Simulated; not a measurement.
Born–Oppenheimer molecular dynamics of BClH₅NOSi (10 atoms, charge 0, multiplicity 1). It starts from a relaxed structure.

Theory: RHF/STO-3G.

| Quantity | Value |
| --- | --- |
| ensemble | NVE (velocity Verlet) |
| time step | 1 fs |
| steps asked | 400 |
| starting velocities drawn for | 400 K |
| seed | 432332 |

First frame:

```xyz
10
Properties=species:S:1:pos:R:3
N -1.296 -0.467 -1.093
Si -0.404 -0.669 0.367
Cl 0.831 -2.385 0.239
B 0.792 0.859 0.756
O 1.224 1.602 -0.261
H -0.759 -0.193 -1.916
H -1.914 -1.234 -1.362
H -1.330 -0.988 1.401
H 1.117 1.093 1.850
H 1.822 2.331 0.022
```

**Question.** What does the run give?

**Answer.** The run went to its last step.

- steps done: 400
- time covered: 400 fs
- mean temperature over the second half: 199 K
- spread of the potential energy over the second half: 4.6 meV per atom
- mean potential energy of the second half above the start: 22.1 meV per atom

The conserved energy stayed within 2.6 meV per atom of its start (net change 1.4 meV per atom), so the integration is sound. The temperature averaged 0.50 of the 400 K drawn at the start: a run that starts near a minimum puts about half its kinetic energy into the potential. A run of 0.4 ps of so small a system gives no equilibrium averages. Limits of this set-up: minimal basis.

**Question.** What happens to the structure?

**Answer.** The same pairs are bonded in the first frame and the last. Pairs count as bonded within 1.25 times the sum of covalent radii (0.12 Å more for H–H). This is one draw of velocities; another would differ in detail.

**Question.** How do temperature and energy run in time?

**Answer.** 
```csv
time (fs),T (K),potential energy less start (eV),conserved less start (meV/atom)
0.0,400,0.000,0.00
33.0,169,0.255,1.63
66.0,213,0.207,1.31
99.0,202,0.217,1.27
132.0,238,0.175,0.75
165.0,157,0.271,1.90
198.0,159,0.266,1.67
231.0,225,0.189,0.76
264.0,143,0.284,1.87
297.0,175,0.249,1.71
330.0,235,0.180,0.94
363.0,205,0.214,1.16
396.0,122,0.307,1.90
```

Run time: 4.3 min on 1 thread of Arm Neoverse V1, on a shared host, peak memory 0.084 GiB.
